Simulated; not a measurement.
Results of a calculation; reference values are marked as such.
Ra+, 87 electrons, occupied as [Rn] 7s1. Code: a radial shooting solver on a logarithmic mesh with Libxc functionals. Model: scalar-relativistic Kohn-Sham, LDA (Slater exchange, Perdew-Wang correlation), spin-unpolarised, spherical densities, point nucleus.

Unscreened Slater integrals over Kohn-Sham orbitals (eV).

| integral | value |
|---|---|
| F0(7s,7s) | 5.7670 |
| F0(7s,6p) | 7.0129 |
| G1(7s,6p) | 0.76078 |
| F0(7s,6s) | 7.1971 |
| G0(7s,6s) | 0.31397 |
| F0(7s,5d) | 7.4920 |
| G2(7s,5d) | 0.28303 |
| F0(6p,6p) | 11.769 |
| F2(6p,6p) | 6.4092 |
| F0(6p,6s) | 12.922 |
| G1(6p,6s) | 8.0169 |
| F0(6p,5d) | 14.431 |
| F2(6p,5d) | 4.7203 |
| G1(6p,5d) | 1.5053 |
| G3(6p,5d) | 1.3912 |
| F0(6s,6s) | 14.664 |
| F0(6s,5d) | 17.292 |
| G2(6s,5d) | 3.1766 |
| F0(5d,5d) | 24.579 |
| F2(5d,5d) | 13.008 |
| F4(5d,5d) | 8.8134 |

Time and hardware: the calculation behind this needed 0.23 s of wall time on one thread (processor not recorded).
